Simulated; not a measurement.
Question: These are the eigenvalues of the occupied orbitals of an atom or ion with whole-number occupations (eV). Method: scalar-relativistic Kohn-Sham, r2SCAN, spin-unpolarised, spherical densities, finite nucleus; meta-GGA in the generalised Kohn-Sham scheme; Fermi nuclear charge, rms radius of each element as measured or else 0.836 A^(1/3) + 0.57 fm; computed with a radial shooting solver on a logarithmic mesh with Libxc functionals.

1s: -132202.0
2s: -25271.74
2p: -20588.26
3s: -6503.974
3p: -5215.917
3d: -4183.822
4s: -1716.060
4p: -1294.930
4d: -899.9957
4f: -493.6984
5s: -389.9202
5p: -257.0558
5d: -123.8997
6s: -55.6463
6p: -24.6450
7s: -4.0173
5f: -3.5806

Which element is it, and in what charge state? The configuration may be excited.

Answer: Z = 97, berkelium, charge 0: Bk in [Rn] 5f9 7s2. The list shows which subshells hold electrons but not how many an open one holds; the 1s level, -4858.3 hartree, gives Z - s = 98.6 by -(Z - s)^2/2, which with screening and relativity narrows Z to a few neighbours, and the depths of the outer levels then fix element, charge and occupations together.

The run behind this took 0.23 s of wall time on one thread (processor not recorded).
